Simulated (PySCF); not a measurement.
# Gas-phase XPS of `[NH2][GeH]1[S]CC[S]1`, computed

Species: C₂H₇GeNS₂.
Structure used (PBE0-D3(BJ)/def2-SVP), in Å, numbered top down from 1:
```xyz
13
C2H7GeNS2 angstrom
N      2.642    0.531   -0.025
Ge     1.177   -0.227    0.745
S     -0.073   -1.688   -0.409
C     -1.366   -0.474   -0.858
C     -1.744    0.413    0.311
S     -0.331    1.397    0.926
H      2.475    0.981   -0.920
H      3.467   -0.060   -0.085
H      1.673   -0.897    2.036
H     -2.235   -1.069   -1.179
H     -1.030    0.132   -1.713
H     -2.162   -0.187    1.134
H     -2.501    1.150    0.000
```

Level of theory: delta-SCF UKS SCAN, pcX-2 on the ionised atom, pcseg-1 elsewhere, spin-free X2C (PySCF). Each binding energy is the total energy of the core-ionised species, with the hole localised on one atom, minus that of the ground state; both are solved self-consistently, so orbital relaxation is included.

Q: Give the core binding energies atom by atom.

A: 
| atom(s) | bonded to | level | binding energy (eV) | count |
| --- | --- | --- | --- | --- |
| C4/C5 | S, C and 2 H | C 1s | 291.47 | 2 |
| N1 | 2 H and Ge | N 1s | 404.49 | 1 |
| S3/S6 | C and Ge | S 1s | 2476.29 | 2 |

Q: Which photon energy gives electrons from C 1s of C4/C5 a kinetic energy of 20 eV, and what is their de Broglie wavelength?

A: hν = 291.47 + 20 = 311.47 eV, recoil neglected; λ = 12.264 Å/√(E/eV) = 2.74 Å.

One atom of each set of topologically equivalent atoms was ionised and stands for the set; in this conformer not all members are related by symmetry, and their own values weren't computed. Not every level is listed. No level of germanium is listed. The structure is a single PBE0-D3(BJ)/def2-SVP conformer in the gas phase; no vibrational or solvent corrections.

Time: 49 s. Hardware: Arm Neoverse N1, one thread, no GPU, on a shared host.
